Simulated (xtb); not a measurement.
xtb input (GFN2-xTB):

```bash
xtb mol.xyz --gfn 2 --sp --chrg 0 --uhf 0
```
mol.xyz:
```
2

Hg    -0.00000000    -0.00000000    -1.87332638
Hg     0.00000000     0.00000000     1.87332638
```

Output:

```
           -------------------------------------------------
          |                Calculation Setup                |
           -------------------------------------------------

molecular fragmentation (1/2 indicates fragments):
12
# atoms in fragment 1/2:     1     1
 fragment masses (1/2) :      200.60      200.60
CMA distance (Bohr)    :   7.080
constraining FC (au)   :  0.0500

           -------------------------------------------------
          |                 G F N 2 - x T B                 |
           -------------------------------------------------

        Reference                      10.1021/acs.jctc.8b01176
      * Hamiltonian:
        H0-scaling (s, p, d)           1.850000    2.230000    2.230000
        zeta-weighting                 0.500000
      * Dispersion:
        s8                             2.700000
        a1                             0.520000
        a2                             5.000000
        s9                             5.000000
      * Repulsion:
        kExp                           1.500000    1.000000
        rExp                           1.000000
      * Coulomb:
        alpha                          2.000000
        third order                    shell-resolved
        anisotropic                    true
        a3                             3.000000
        a5                             4.000000
        cn-shift                       1.200000
        cn-exp                         4.000000
        max-rad                        5.000000

          ...................................................
          :                      SETUP                      :
          :.................................................:
          :  # basis functions                   8          :
          :  # atomic orbitals                   8          :
          :  # shells                            4          :
          :  # electrons                         4          :
          :  max. iterations                   250          :
          :  Hamiltonian                  GFN2-xTB          :
          :  restarted?                      false          :
          :  GBSA solvation                  false          :
          :  PC potential                    false          :
          :  electronic temp.          300.0000000     K    :
          :  accuracy                    1.0000000          :
          :  -> integral cutoff          0.2500000E+02      :
          :  -> integral neglect         0.1000000E-07      :
          :  -> SCF convergence          0.1000000E-05 Eh   :
          :  -> wf. convergence          0.1000000E-03 e    :
          :  Broyden damping             0.4000000          :
          :  net charge                          0          :
          :  unpaired electrons                  0          :
          ...................................................

 iter      E             dE          RMSdq      gap      omega  full diag
   1     -1.7138079 -0.171381E+01  0.250E+01    7.78       0.0  T
   2     -1.7146364 -0.828467E-03  0.178E+01    7.82       1.0  T
   3     -1.7155334 -0.897047E-03  0.345E-01    7.58       1.0  T
   4     -1.7155339 -0.453872E-06  0.139E-01    7.58       1.0  T
   5     -1.7155339 -0.252565E-07  0.621E-03    7.58      11.4  T
   6     -1.7155339 -0.122794E-09  0.110E-03    7.58      64.2  T
   7     -1.7155339 -0.609957E-12  0.794E-05    7.58     890.8  T
   8     -1.7155339 -0.179856E-13  0.430E-11    7.58  100000.0  T

   *** convergence criteria satisfied after 8 iterations ***

         #    Occupation            Energy/Eh            Energy/eV
      -------------------------------------------------------------
         1        2.0000           -0.4569050             -12.4330
         2        2.0000           -0.4279561             -11.6453 (HOMO)
         3                         -0.1495119              -4.0684 (LUMO)
         4                         -0.1363209              -3.7095
         5                         -0.1363209              -3.7095
         6                         -0.0294349              -0.8010
         7                         -0.0294349              -0.8010
         8                          0.2449755               6.6661
      -------------------------------------------------------------
                  HL-Gap            0.2784443 Eh            7.5769 eV
             Fermi-level           -0.2887340 Eh           -7.8569 eV

 SCC (total)                   0 d,  0 h,  0 min,  0.002 sec
 SCC setup                      ...        0 min,  0.000 sec (  5.916%)
 Dispersion                     ...        0 min,  0.000 sec (  1.418%)
 classical contributions        ...        0 min,  0.000 sec (  1.036%)
 integral evaluation            ...        0 min,  0.000 sec ( 15.424%)
 iterations                     ...        0 min,  0.001 sec ( 53.195%)
 molecular gradient             ...        0 min,  0.000 sec ( 15.758%)
 printout                       ...        0 min,  0.000 sec (  6.586%)

         :::::::::::::::::::::::::::::::::::::::::::::::::::::
         ::                     SUMMARY                     ::
         :::::::::::::::::::::::::::::::::::::::::::::::::::::
         :: total energy              -1.715533711378 Eh    ::
         :: gradient norm              0.019077839632 Eh/a0 ::
         :: HOMO-LUMO gap              7.576853773535 eV    ::
         ::.................................................::
         :: SCC energy                -1.715533897266 Eh    ::
         :: -> isotropic ES           -0.000147634290 Eh    ::
         :: -> anisotropic ES          0.000230996590 Eh    ::
         :: -> anisotropic XC         -0.008553902166 Eh    ::
         :: -> dispersion             -0.001085775131 Eh    ::
         :: repulsion energy           0.000000185887 Eh    ::
         :: add. restraining           0.000000000000 Eh    ::
         :: total charge              -0.000000000000 e     ::
         :::::::::::::::::::::::::::::::::::::::::::::::::::::

           -------------------------------------------------
          |                Property Printout                |
           -------------------------------------------------

    * Orbital Energies and Occupations

         #    Occupation            Energy/Eh            Energy/eV
      -------------------------------------------------------------
         1        2.0000           -0.4569050             -12.4330
         2        2.0000           -0.4279561             -11.6453 (HOMO)
         3                         -0.1495119              -4.0684 (LUMO)
         4                         -0.1363209              -3.7095
         5                         -0.1363209              -3.7095
         6                         -0.0294349              -0.8010
         7                         -0.0294349              -0.8010
         8                          0.2449755               6.6661
      -------------------------------------------------------------
                  HL-Gap            0.2784443 Eh            7.5769 eV
             Fermi-level           -0.2887340 Eh           -7.8569 eV

     #   Z          covCN         q      C6AA      α(0)
     1  80 Hg       0.243    -0.000   365.180    37.167
     2  80 Hg       0.243    -0.000   365.180    37.167

 Mol. C6AA /au·bohr⁶  :       1460.718723
 Mol. C8AA /au·bohr⁸  :     146629.229443
 Mol. α(0) /au        :         74.333629

Wiberg/Mayer (AO) data.
largest (>0.10) Wiberg bond orders for each atom

 ---------------------------------------------------------------------------
     #   Z sym  total        # sym  WBO       # sym  WBO       # sym  WBO
 ---------------------------------------------------------------------------
     1  80 Hg   0.500 --     2 Hg   0.500
Note: The following floating-point exceptions are signalling: IEEE_DENORMAL
normal termination of xtb
     2  80 Hg   0.500 --     1 Hg   0.500
 ---------------------------------------------------------------------------

Topologies differ in total number of bonds
Writing topology from bond orders to xtbtopo.mol

molecular dipole:
                 x           y           z       tot (Debye)
 q only:        0.000       0.000       0.000
   full:       -0.000      -0.000       0.000       0.000
molecular quadrupole (traceless):
                xx          xy          yy          xz          yz          zz
 q only:        0.000       0.000       0.000       0.000       0.000      -0.000
  q+dip:       -2.263       0.000      -2.263      -0.000      -0.000       4.526
   full:        0.592      -0.000       0.592      -0.000      -0.000      -1.183

           -------------------------------------------------
          | TOTAL ENERGY               -1.715533711378 Eh   |
          | GRADIENT NORM               0.019077839632 Eh/α |
          | HOMO-LUMO GAP               7.576853773535 eV   |
           -------------------------------------------------

------------------------------------------------------------------------
------------------------------------------------------------------------
 total:
 SCF:
```
